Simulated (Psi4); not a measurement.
The Psi4 input:
```
memory 2 GB

molecule mol {
1 2
Si    0.000000   -0.000000   -0.000000
H     0.028744    1.072285    1.066288
H    -0.027528   -1.065933    1.072670
H     0.027528    1.065933   -1.072670
H    -0.028744   -1.072285   -1.066288
}

set {
  basis cc-pvdz
  reference uhf
}

energy('mp3')
print_variables()
```

What does this run give for the nuclear repulsion energy, total energy, MP2 correlation energy, number of basis functions, SCF-reference <S^2>?


| Property | Value |
|---|---|
| nuclear repulsion energy | 20.9324 Eh |
| total energy | -290.9202 Eh |
| MP2 correlation energy | -0.1045 Eh |
| number of basis functions | 38 |
| SCF-reference <S^2> | 0.797 |

These values belong to a nearly square-planar SiH4+ cation, which isn't its most stable structure (that is a complex of SiH2+ with H2), and to the state on which the SCF converged, which isn't shown to be the lowest.
